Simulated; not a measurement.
Reaction (cleavage of the Si–Al bond): `[CH3][AlH][SiH3]` + `CC(C)S` → `CC(C)S[SiH3]` + `[CH3][AlH2]`

Isolated molecules relaxed with PBE0-D4/def2-TZVP; ΔE leaves out vibrations. CCSD(T)/CBS is the MP2 limit (def2-TZVPP, def2-QZVPP) plus CCSD(T) − MP2 in def2-TZVPP, frozen cores. This one scheme is used for every species. DFT in def2-TZVPP. B3LYP here is the variant with VWN-RPA as its local correlation; programs differ in this. One conformer a species, not always the lowest.

`[CH3][AlH][SiH3]`:

Cartesian coordinates in Å:
```
C 0.800 0.260 -1.712
Al 0.558 -0.684 -0.019
Si -1.069 0.120 1.643
H 0.629 -0.418 -2.556
H 0.141 1.122 -1.832
H 1.834 0.610 -1.805
H 1.435 -1.981 0.272
H -2.444 0.170 1.063
H -0.743 1.514 2.070
H -1.141 -0.712 2.877
```

`CC(C)S`:

Z-matrix (Å, degrees):
```
C
C 1 1.518
H 1 1.090 2 111.4
H 1 1.094 2 110.6 3 120.1
H 1 1.094 2 110.4 3 -120.8
C 2 1.518 1 112.3 3 178.7
S 2 1.822 1 111.9 3 -54.5
H 2 1.095 1 109.0 3 57.8
H 6 1.094 2 110.6 1 61.2
H 6 1.095 2 110.4 1 -57.9
H 6 1.090 2 111.4 1 -178.7
H 7 1.344 2 96.4 1 -63.5
```

`CC(C)S[SiH3]`:

```xyz
15

C     0.446    0.429    1.320
C    -0.394    0.467    0.059
C    -1.781    1.029    0.315
S    -0.614   -1.207   -0.674
Si    1.327   -1.573   -1.453
H    -0.026   -0.204    2.075
H     0.549    1.437    1.732
H     1.448    0.038    1.133
H     0.103    1.076   -0.701
H    -1.702    2.036    0.733
H    -2.367    1.080   -0.603
H    -2.322    0.408    1.033
H     1.212   -2.806   -2.269
H     2.357   -1.780   -0.399
H     1.765   -0.430   -2.300
```

`[CH3][AlH2]`:

```xyz
7

C    -0.016    0.375    0.813
Al   -0.004   -0.463   -0.948
H     0.240   -0.324    1.613
H     0.733    1.176    0.843
H    -0.978    0.838    1.049
H     0.938   -1.709   -1.247
H    -0.913    0.107   -2.122
```

```tsv
level	ΔE (kJ/mol)	difference from CCSD(T)/CBS
PBE-D4	-37.9	11.1
r2SCAN-D4	-46.1	2.9
PBE0-D4	-41.1	7.9
B3LYP-D4	-48.6	0.4
ωB97X-V	-47.1	1.9
ωB97M-V	-52.9	-3.9
B2PLYP	-47.6	1.4
PBE	-33.2	15.8
r2SCAN	-44.8	4.2
PBE0	-37.0	12.0
B3LYP	-41.1	7.9
HF/def2-TZVPP	-50.0	-1.0
MP2/def2-TZVPP	-57.6	-8.6
SCS-MP2/def2-TZVPP	-54.9	-5.9
CCSD/def2-TZVPP	-44.1	4.9
CCSD(T)/def2-TZVPP	-45.1	3.9
HF/def2-QZVPP	-50.6	-1.6
MP2/def2-QZVPP	-60.0	-11.0
SCS-MP2/def2-QZVPP	-57.1	-8.1
HF/CBS(def2)	-50.6	-1.6
MP2/CBS(def2)	-61.4	-12.4
CCSD/CBS(def2)	-47.9	1.1
CCSD(T)/CBS	-49.0	0
```

Largest T1 diagnostic among the species: 0.011.

The D4 term adds −7.5 kJ/mol with B3LYP and −4.1 kJ/mol with PBE0; it sums over pairs of atoms, weighted by their polarisabilities, and B3LYP, whose exchange is more repulsive, gets the larger term. From PBE to PBE0 (25 % exact exchange), in def2-TZVPP and without D4, ΔE moves by −3.8 kJ/mol.

CCSD(T)/CBS has its own doubt, a few kJ/mol and more with outer-core shells, so smaller differences from it don't rank the levels.

Wall times of runs on species here (7 to 15 atoms): PBE0-D4/def2-TZVPP single point (4 runs), 1.2 to 3.1 s each on 2 to 4 threads, plus one NVIDIA H100 GPU for one of the runs; r2SCAN-D4/def2-TZVPP single point (4 runs), 2.3 to 5 s each on 2 to 4 threads, plus one NVIDIA H100 GPU for one of the runs; wB97X-V/def2-TZVPP single point (4 runs), 2.8 to 9 s each on 2 to 4 threads, plus one NVIDIA H100 GPU for one of the runs; PBE0-D4/def2-TZVP relaxation (4 runs), 4.3 to 18 s each on 2 to 4 threads, plus one NVIDIA H100 GPU for one of the runs; CCSD(T)/def2-TZVPP single point (4 runs), 4.7 to 59 s each on 2 to 4 threads, plus one NVIDIA H100 GPU for one of the runs; CCSD(T)/def2-QZVPP single point, 6.2 min on 2 threads. The processor was AMD EPYC 7R13 (where recorded). Some hosts and some GPUs were shared, and the program was a development build.
